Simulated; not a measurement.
`NC[CH2][GeH3]` + `C=C[SiH](O)O` → `O[SiH](O)/C=[CH]\[GeH3]` + `CCN`  (formal exchange of groups at a Ge–C bond)

Calculated with an electronic-structure code (gas phase, PBE0-D4/def2-TZVP geometries, no zero-point term in ΔE). CBS: MP2 limit from def2 TZ/QZ plus the TZ coupled-cluster correction, frozen cores. DFT in def2-TZVPP. For Ge outer-core shells are correlated without core-valence functions, which leaves a few kJ/mol of doubt a bond. Scalar relativity is left out up to krypton. Each species was taken in one conformer, which may not be the lowest.

| level | ΔE (eV) |
| --- | --- |
| r2SCAN-D4 | 0.00 |
| B2PLYP | 0.02 |
| PBE | 0.02 |
| SCS-MP2/def2-TZVPP | 0.02 |
| CCSD(T)/def2-TZVPP | 0.02 |
| SCS-MP2/def2-QZVPP | 0.04 |
| MP2/CBS(def2) | 0.05 |
| CCSD/CBS(def2) | 0.05 |

(1) What does CCSD(T)/CBS give? (Estimate.)

Largest T1 diagnostic among the species: 0.012.

## Answers

(1) Computed: +0.04 eV. The listed levels differ from it by -0.04, -0.02, -0.02, -0.02, -0.02, 0.00, 0.01, 0.01 eV.

The D4 term adds −0.05 eV with B3LYP and −0.03 eV with PBE0; it sums over pairs of atoms, weighted by their polarisabilities, and B3LYP, whose exchange is more repulsive, gets the larger term.

B3LYP here is the variant with VWN-RPA as its local correlation; programs differ in this.

CCSD(T)/CBS has its own doubt, a few kJ/mol and more with outer-core shells, so smaller differences from it don't rank the levels.

Wall-clock times of runs on species here (10 to 14 atoms): PBE0-D4/def2-TZVPP single point (4 runs), 1.2 to 2.7 s each on 2 to 4 threads, plus one NVIDIA H100 GPU for one of the runs; PBE0-D4/def2-TZVP vibrational analysis (2 runs), 47 s to 2.1 min each on 2 to 4 threads. They ran on AMD EPYC 7R13 or Arm Neoverse V2 (where recorded). Some hosts and some GPUs were shared with other jobs. The program was a development build.
